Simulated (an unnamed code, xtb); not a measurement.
One start relaxed at several levels (xtb for GFN2-xTB, else the unnamed code in def2-TZVP; the unnamed code runs restricted): isotetrasilane (intended: SMILES [SiH3][SiH]([SiH3])[SiH3]), torsions set: Si1-Si2-Si3-H9 = 120 deg, Si1-Si2-Si4-H12 = 60 deg.

```xyz
14

Si    -2.2181    -0.1395     0.0199
Si     0.0162     0.4129     0.3738
Si     1.0228     1.2693    -1.5431
Si     1.2091    -1.3387     1.3311
H     -3.0170     0.9603    -0.5241
H     -2.3220    -1.2403    -0.9418
H     -2.9106    -0.5852     1.2318
H      0.0182     1.5138     1.3688
H      1.5370     2.6307    -1.3726
H      0.0555     1.3297    -2.6420
H      2.1461     0.4634    -2.0275
H      1.2221    -2.5562     0.5167
H      2.6146    -1.0093     1.5862
H      0.6261    -1.7104     2.6230
```
Charge 0, spin multiplicity 1.

Bonds are judged by distance (1.2 times the sum of covalent radii, 1.32 for bridging hydrogen, 1.5 where pieces are held stiffly; atoms across a flat four-ring of two O, N, S or halogen bridges, and doubly bridged s-block atoms, are not joined).

```json
[
 {"level": "GFN2-xTB", "first stationary point": "minimum", "lowering from it (kcal/mol)": "0.0", "final structure": "same bonds", "point group": "C1 (Si skeleton very nearly threefold symmetric)", "Si–Si bonds (Å)": "2.328", "Si–H bonds (Å)": "1.465 to 1.484", "lowest mode (cm⁻¹)": "33", "rough cost (core-s, shared machine)": "-"},
 {"level": "PBE", "first stationary point": "minimum", "lowering from it (kcal/mol)": "0.0", "final structure": "same bonds", "point group": "C3v", "Si–Si bonds (Å)": "2.350", "Si–H bonds (Å)": "1.497 to 1.503", "lowest mode (cm⁻¹)": "77", "rough cost (core-s, shared machine)": "300"},
 {"level": "PBE0", "first stationary point": "minimum", "lowering from it (kcal/mol)": "0.0", "final structure": "same bonds", "point group": "C3v", "Si–Si bonds (Å)": "___", "Si–H bonds (Å)": "___", "lowest mode (cm⁻¹)": "75", "rough cost (core-s, shared machine)": "600"}
]
```

**Question.** Estimate the withheld PBE0 entries.

**Answer.** 
- PBE0, Si–Si bonds (Å): 2.341
- PBE0, Si–H bonds (Å): 1.488 to 1.493
